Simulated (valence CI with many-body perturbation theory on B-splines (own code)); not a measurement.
**Fm XCIV in brief**

Calculated by relativistic CI+MBPT: five valence electrons over a frozen Dirac-Fock core [He], a basis of 9 s, 9 p, 8 d, 6 f, 3 g, 1 h functions for each j, with the one-electron correlation potential Σ1 (screened to all orders), the two-electron term Σ2, the three-electron term Σ3, Breit, model QED; selected single and double excitations, second order for the rest, scaled by the run's own slope (own B-spline code, finite nucleus).

The last digits are not significant, and no measured levels were compared; by estimate large intervals hold to a few tenths of a per cent, small ones and those within an open d or f shell to about a per cent. Among the levels kept, up to 1900 cm⁻¹ of a level comes from second order outside the variational space, and about a tenth of that is noise between levels of different J, which matters for small intervals.

Levels are named by their leading jj configuration (3d3/2^4 stands for four electrons in 3d with j = 3/2), which in mixed levels can hold well under half, so a name can repeat and another be missing.

Rates and lifetimes use the calculated energies. Strong lines usually hold to 10 to 20 %, long lifetimes can be off by a factor of two.

(1) What is the ground level?

(2) How well does LS coupling describe the low levels?

(3) What is the ionisation energy?

(4) Where does the other parity begin?

(5) Among levels below 188290 × 10³ cm⁻¹, which E1 lines absorb most strongly from the ground level?

(6) Name the longest-lived excited levels whose lifetime is computed, and their main decay.

(7) What are the static dipole polarisabilities of the lowest levels?

Results:

(1) (2s^2 2p1/2^2 2p3/2) J=3/2, composition 50 % 2s²2p³ ²P° + 28 % 2s²2p³ ²D° + 23 % 2s²2p³ ⁴S°, g = 1.271.

(2) Among the lowest 20 levels the leading LS term, summed over configurations, holds 64 % on average. For single configurations the figures are 64 % in LS and 100 % in jj coupling. Terms mix most in the J = 3/2 level at 142660 × 10³ cm⁻¹, where the leading one holds 36 %.

(3) 31811 eV; NIST lists 31800 ± 400 eV (theoretical).

(4) At (2s 2p1/2^2 2p3/2^2) J=5/2, 53169 × 10³ cm⁻¹.

(5) to (2s^2 2p1/2^2 3d5/2) J=5/2 at 0.06804 nm, f = 0.537; to (2s 2p1/2^2 2p3/2^2) J=3/2 at 0.1834 nm, f = 0.241; to (2s 2p1/2^2 2p3/2 3p1/2) J=5/2 at 0.05515 nm, f = 0.140.

(6) (2s^2 2p1/2 2p3/2^2) J=5/2 at 48698 × 10³ cm⁻¹ lives 2.92 ps, mostly by M1 to (2s^2 2p1/2^2 2p3/2) J=3/2.

(7) (2s^2 2p1/2^2 2p3/2) J=3/2 1.05e-05 (tensor 1.6e-06) bohr³, of which the core gives 4.54e-08.

Run time: a run of the calculation behind this took 43 s on one thread of Arm Neoverse N1. The host was shared with other jobs.
